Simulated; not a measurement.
Input (r2SCANh/def2-TZVPD):

Input:
```yaml
crystal:
  periodic: [false, false, false]
  atoms:
    - {symbol: Te, position_ang: [0.04858700, 0.04996890, 0.70656379]}
    - {symbol: Cl, position_ang: [1.04656474, 1.24588258, -1.01826279]}
    - {symbol: Cl, position_ang: [-1.19518381, -1.39872865, -1.14299117]}
basis:
  gaussian:
    orbitals: def2-TZVPD
hamiltonian:
  xc: {name: r2SCANh}
magnetization: {spin_polarized: true, initial_magnetization: 2}
output: {forces: true}
```

Output:

```
Functional definition: r2SCANh
integrals: 0.08 GiB planned
1009 factors; their error is unknown
mean field: 0.99 GiB planned
mean field evaluation 1: about -32337.8525 eV, gradient 1.7e1 eV
mean field evaluation 2: about -32302.2600 eV, gradient 7.0e1 eV
mean field evaluation 4: about -32339.6132 eV, gradient 6.0e0 eV
mean field evaluation 8: about -32339.8226 eV, gradient 9.6e-2 eV
mean field evaluation 16: about -32339.8997 eV, gradient 1.4e-3 eV
mean field -32339.89967702 eV, -1188.4693923593 hartree, gradient 4.0e-5 eV, S^2 2.011929; 2 other end points of the search recorded, 0 dependent functions left out
the calculation of the forces begins
reference -32339.89970628 eV, -1188.4693934344 hartree; 30, 28 occupied and 121, 123 virtual orbitals, 1009 factors
Total energy: -32339.89970628 eV, -1188.4693934344 hartree
Atom 0 at     0.048587     0.049969     0.706564 Å, force     0.029976     0.039860    -0.429010 eV/Å
Atom 1 at     1.046565     1.245883    -1.018263 Å, force    -0.176669    -0.211162     0.252927 eV/Å
Atom 2 at    -1.195184    -1.398729    -1.142991 Å, force     0.146693     0.171302     0.176083 eV/Å
Dipole moment:     0.255688     0.294812     0.667836 e Å
```
